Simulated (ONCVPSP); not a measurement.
**What one change does to a pseudopotential (americium, ONCV)**

```
Element                 : americium (Am)
Generator               : ONCVPSP 4.0.1
Type                    : optimised norm-conserving Vanderbilt (ONCV)
Functional              : PBE
Relativity              : scalar-relativistic
Frozen core             : [Xe] 4f14
Valence charge          : 27
Reference configuration : 5d10 5f7 6s2 6p6 7s1.5 7p0.5
Partial waves           : 6s+7s: rc 1.75 bohr, ncon 3, nbas 7, qcut 5.3 1/bohr, 2 projectors; 6p+7p: rc 3.40 bohr, ncon 4, nbas 9, qcut 3.5 1/bohr, 2 projectors; 5d: rc 1.40 bohr, ncon 4, nbas 9, qcut 13.1 1/bohr, 2 projectors, debl 2.6 Ha; 5f: rc 1.45 bohr, ncon 4, nbas 9, qcut 11 1/bohr, 2 projectors, debl 3.1 Ha
Local potential         : polynomial inside 1.10 bohr (lpopt 4, dvloc0 -1 Ha)
Core correction         : none
```

In the d channel the program set the typed energies aside and used -4.115, 0.250 Ha.

All-electron outer shells of the reference configuration (PBE, scalar-relativistic, ld1.x):

```tsv
shell	level (eV)	outermost node (bohr)	outermost maximum (bohr)
5p	-233.57	0.39	0.67
5d	-111.97	0.41	0.75
6s	-51.67	0.73	1.26
6p	-23.70	0.83	1.52
7s	-4.40	1.66	3.39
5f	-3.35	0.41	0.96
7p	-1.33	2.14	5.06
```

Change: all radii scaled by about 1.18 (s 2.06, p 4.02, d 1.66, f 1.72 bohr); local potential polynomial inside 1.30 bohr (lpopt 4, dvloc0 -1 Ha). In the d channel the program set the typed energies aside and used -4.115, 0.050 Ha.

Cutoffs: the cutoffs (Ha) at which the residual kinetic energy of the hardest occupied pseudo-wave falls to 1 and 0.1 mHa per electron; they do not see the model core or the augmentation charge, which bear on the density cutoff. Errors are all-electron minus pseudo energies relative to the spin-unpolarised reference configuration.

**Question.** How do hardness, ghosts and transferability respond?

**Answer.** The potential gets softer (53 Ha and 61 Ha → 47 Ha and 54 Ha); the bound ghost in s disappears; the lowest positive-energy flag moves from none to p at 6.8 eV; of the 4 tests that both files solve, the error grows in 3 and shrinks in 1 by more than 15 % and 0.3 meV (median size 7.4 → 11.3 meV). A larger radius leaves more room for a smooth pseudo-wave, so fewer plane waves are needed.

```tsv
quantity	base	changed
cutoff, loose	53 Ha	47 Ha
cutoff, tight	61 Ha	54 Ha
loose cutoff by channel	s 13 Ha, p 4.7 Ha, d 53 Ha, f 50 Ha	s 11 Ha, p 4.2 Ha, d 47 Ha, f 44 Ha
bound ghosts	s	none
GHOST(+) flags under 300 eV	none	p at 6.8 eV, s at 15.8 eV
error for 5d10 5f7 6s2 6p6 7s2 7p0, meV [ΔE -1.50 eV]	+0.8	+0.5
error for 5d10 5f7 6s2 6p6 7s1 7p0, meV [ΔE 4.89 eV]	-4.2	-6.1
error for 5d10 5f7 6s2 6p6 7s0 7p0, meV [ΔE 16.77 eV]	-20	-42
error for 5d10 5f7 6s2 6p6 7s0 7p1, meV [ΔE 8.90 eV]	-11	-16
```

 A true bound ghost makes a file unfit for plane-wave use even where its test errors are small: the radial tests pick states by their node count and pass the ghost by.

Of two timed runs behind this, the shorter took 9.3 s of wall time and the longer 9.5 s, on one thread (processor not recorded).
